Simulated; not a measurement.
Trend from Ac3+ to Lr3+: ionisation energy by Delta-SCF between NIST ground configurations, and size. Calculated with a radial shooting solver on a logarithmic mesh with Libxc functionals: scalar-relativistic Kohn-Sham, PBE, spin-polarised, spherical densities, finite nucleus; open shells are filled with parallel spins first (spin-orbit coupling, left out, can overturn this in heavy ions); Fermi nuclear charge, rms radius of each element as measured or else 0.836 A^(1/3) + 0.57 fm.

species  configuration  IE (eV)  NIST (eV)       kind  outermost  <r> outermost (bohr)
Ac3+              [Rn]   46.600         45  semi-emp.         6p                  1.92
Th3+          [Rn] 5f1   29.431      28.65       exp.         6p                  1.87
Pa3+          [Rn] 5f2   31.453       30.9  semi-emp.         6p                  1.83
U3+           [Rn] 5f3   33.334         37       exp.         6p                  1.79
Np3+          [Rn] 5f4   35.103       33.8  semi-emp.         6p                  1.76
Pu3+          [Rn] 5f5   36.783       35.0  semi-emp.         6p                  1.73
Am3+          [Rn] 5f6   38.384       36.8  semi-emp.         6p                  1.70
Cm3+          [Rn] 5f7   39.918       37.7  semi-emp.         6p                  1.67
Bk3+          [Rn] 5f8   37.198       36.0  semi-emp.         6p                  1.64
Cf3+          [Rn] 5f9   38.854       37.7  semi-emp.         6p                  1.61
Es3+         [Rn] 5f10   40.435       38.8  semi-emp.         6p                  1.58
Fm3+         [Rn] 5f11   41.947       39.3  semi-emp.         6p                  1.56
Md3+         [Rn] 5f12   43.399       40.0  semi-emp.         6p                  1.53
No3+         [Rn] 5f13   44.797       41.5  semi-emp.         6p                  1.51
Lr3+         [Rn] 5f14   46.145       43.6  semi-emp.         6p                  1.48

Reference values: NIST Atomic Spectra Database (exp. = measured, semi-emp. = semi-empirical, theory = theoretical value adopted there). Open shells are spherical and high-spin; term and fine-structure splittings are not resolved. Spin-orbit splitting is averaged out at the scalar-relativistic level.

Cost: 30 timed runs behind this took 0.32 to 0.38 s of wall time each (median 0.35 s), on one thread (processor not recorded).
